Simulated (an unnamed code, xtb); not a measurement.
One start, two levels: C2H7OSi (intended: SMILES C[Si](C)O), positions of C1 and Si2 exchanged.

```xyz
11

C     -0.2935     0.4965     0.4682
Si     0.3934     1.1829    -1.1649
C      0.5334    -1.1348     1.0151
O     -1.8823     0.2238     0.1241
H      0.2358     2.2510    -1.2563
H      1.4593     0.9926    -1.2454
H     -0.1039     0.7035    -2.0044
H      0.3514    -1.9157     0.2770
H      0.1419    -1.4870     1.9664
H      1.6088    -1.0222     1.1244
H     -2.4442    -0.2908     0.6956
```
Charge 0, spin multiplicity 2.

With GFN2-xTB (xtb) the first stationary point (minimum) lies 1506.8 kJ/mol below the start; the exchanged atoms stay in their new places, giving an isomer of the intended structure (relative to that structure, lost C1–H5, C1–H6, C1–H7, Si2–C3 …; formed C1–C3, C1–O4, Si2–H5, Si2–H6 …), SMILES C[C](O)[SiH3]; point group C1 (nearly planar at the radical carbon).

Task: What does PBE0/def2-TZVP, unrestricted in the unnamed code give from the same start?

Result: The same connectivity: the first stationary point (minimum) lies 1069.4 kJ/mol below the start; it is the same isomer (relative to the intended structure, lost C1–H5, C1–H6, C1–H7, Si2–C3 …; formed C1–C3, C1–O4, Si2–H5, Si2–H6 …), SMILES C[C](O)[SiH3]; point group Cs.
Bonds (Å): C1–Si2 1.845, C1–C3 1.483, C1–O4 1.366, Si2–H5 1.491, Si2–H6 1.487, Si2–H7 1.491, C3–H8 1.100, C3–H9 1.100, C3–H10 1.090, O4–H11 0.963; angles (°): Si2–C1–C3 127.3, Si2–C1–O4 116.0, C3–C1–O4 116.8, C1–Si2–H5 112.2, C1–Si2–H6 107.2, C1–Si2–H7 112.2, H5–Si2–H6 109.2, H5–Si2–H7 106.8, H6–Si2–H7 109.2, C1–C3–H8 111.6, C1–C3–H9 111.6, C1–C3–H10 111.4, H8–C3–H9 107.1, H8–C3–H10 107.5 (the first ones only). GFN2-xTB: This xTB method has no spin polarisation; the multiplicity only sets the occupations.
PBE0: Another start of this set ends 218.4 kJ/mol lower at this level (the intended structure, SMILES C[Si](C)O; C1).
PBE0: <S²> = 0.75. Bonds are judged by distance (1.2 times the sum of covalent radii, 1.32 for bridging hydrogen, 1.5 where pieces are held stiffly; atoms across a flat four-ring of two O, N, S or halogen bridges, and doubly bridged s-block atoms, are not joined).
